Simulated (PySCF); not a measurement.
Zr(eta5-pyrrolyl)Cl3, C₄H₄Cl₃NZr (singlet state).
Bonds: Zr1–N2, Zr1–C3, Zr1–C4, Zr1–C5, Zr1–C6, Zr1–Cl11, Zr1–Cl12, Zr1–Cl13, N2–C3, N2–C6, C3–C4, C4–C5, C5–C6. Hydrogens: H7 on C3; H8 on C4; H9 on C5; H10 on C6.

Computed by this run: PySCF 2.14.0, PBE0-D3(BJ)/def2-SVP geometry optimisation, gas phase, def2 core potentials past Kr; density fitting, grid level 1; the optimiser is geomeTRIC in internal coordinates, started from a GFN2-xTB structure with every atom displaced at random (about 0.03 Å).

The end geometry, which sets the zero of energy:
```
atom  x, y, z in Å
Zr1    -0.1116   -0.3114   -1.2816
N2     -0.7465   -1.0664    0.8782
C3     -1.2111    0.2141    0.8393
C4     -0.1483    1.1413    0.8622
C5      1.0321    0.3709    0.9389
C6      0.6120   -0.9752    0.9545
H7     -2.2802    0.4210    0.7721
H8     -0.2245    2.2260    0.8056
H9      2.0583    0.7346    0.9529
H10     1.2332   -1.8718    0.9935
Cl11    2.0882   -0.3202   -2.1061
Cl12   -1.1376    1.5395   -2.2984
Cl13   -1.1334   -2.1546   -2.2890
```

Question: These geometries come from the run, each turned onto the end geometry. Order them by energy, lowest first.
A.
```
atom  x, y, z in Å
Zr1    -0.1322   -0.3453   -1.2730
N2     -0.7388   -1.0578    0.8631
C3     -1.2050    0.2242    0.8350
C4     -0.1416    1.1488    0.8687
C5      1.0355    0.3809    0.9511
C6      0.6206   -0.9650    0.9551
H7     -2.2735    0.4274    0.7543
H8     -0.2208    2.2335    0.8172
H9      2.0591    0.7517    0.9701
H10     1.2390   -1.8634    0.9902
Cl11    2.0704   -0.3492   -2.1006
Cl12   -1.1470    1.5280   -2.2637
Cl13   -1.1349   -2.1659   -2.3454
```
B.
```
atom  x, y, z in Å
Zr1    -0.1439   -0.3753   -1.2824
N2     -0.7304   -1.0520    0.8582
C3     -1.2039    0.2294    0.8371
C4     -0.1447    1.1583    0.8871
C5      1.0372    0.3918    0.9702
C6      0.6279   -0.9538    0.9604
H7     -2.2689    0.4326    0.7295
H8     -0.2073    2.2441    0.8408
H9      2.0652    0.7507    0.9856
H10     1.2554   -1.8469    0.9716
Cl11    2.0619   -0.3666   -2.0838
Cl12   -1.1642    1.5014   -2.2650
Cl13   -1.1538   -2.1658   -2.3871
```
C.
```
atom  x, y, z in Å
Zr1    -0.1378   -0.4457   -1.2923
N2     -0.7253   -1.0304    0.8408
C3     -1.1867    0.2502    0.8104
C4     -0.1217    1.1619    0.8799
C5      1.0666    0.4089    0.9664
C6      0.6384   -0.9374    0.9397
H7     -2.2631    0.4582    0.8100
H8     -0.2498    2.2419    0.9120
H9      2.0747    0.7947    1.1065
H10     1.2441   -1.8385    1.0312
Cl11    2.0610   -0.3838   -2.1696
Cl12   -1.1625    1.4091   -2.3050
Cl13   -1.2073   -2.1412   -2.5079
```
D.
```
atom  x, y, z in Å
Zr1    -0.1467   -0.4219   -1.2982
N2     -0.7268   -1.0432    0.8512
C3     -1.1858    0.2424    0.8274
C4     -0.1395    1.1730    0.8891
C5      1.0507    0.4027    0.9671
C6      0.6334   -0.9485    0.9509
H7     -2.2602    0.4489    0.7645
H8     -0.2283    2.2591    0.8799
H9      2.0728    0.7668    1.0359
H10     1.2561   -1.8449    0.9927
Cl11    2.0642   -0.3755   -2.0945
Cl12   -1.1728    1.4323   -2.2775
Cl13   -1.1866   -2.1433   -2.4663
```
E.
```
atom  x, y, z in Å
Zr1    -0.1258   -0.4608   -1.2843
N2     -0.7151   -1.0254    0.8336
C3     -1.1814    0.2594    0.8031
C4     -0.1092    1.1803    0.8822
C5      1.0439    0.4028    0.9594
C6      0.6495   -0.9455    0.9286
H7     -2.2516    0.4665    0.8449
H8     -0.2572    2.2565    0.9410
H9      2.0383    0.8028    1.1497
H10     1.2493   -1.8469    1.0501
Cl11    2.0555   -0.3942   -2.2222
Cl12   -1.1552    1.4063   -2.3343
Cl13   -1.2103   -2.1538   -2.5296
```

Answer: A (0.006 eV), B (0.020 eV), D (0.058 eV), C (0.115 eV), E (0.208 eV).

In the order of the answer:

```tsv
step	E above end (eV)	largest force (eV/Å)	rms force component (eV/Å)	rms distance from end (Å)	rms bond change (Å)	bond most changed (Å)
7	0.006	0.23	0.060	0.028	0.014	Zr1–N2 -0.042
5	0.020	0.30	0.075	0.050	0.027	Zr1–C5 +0.067
3	0.058	0.59	0.187	0.084	0.041	Zr1–C4 +0.117
2	0.115	0.67	0.203	0.110	0.044	Zr1–C4 +0.113
1	0.208	1.43	0.408	0.130	0.048	Zr1–C4 +0.128
```

The cost below is that of the whole optimisation. The run took 12 min wall on one thread of an Intel Xeon at 2.50 GHz, shared host, and the process peaked at 0.79 GiB of memory.
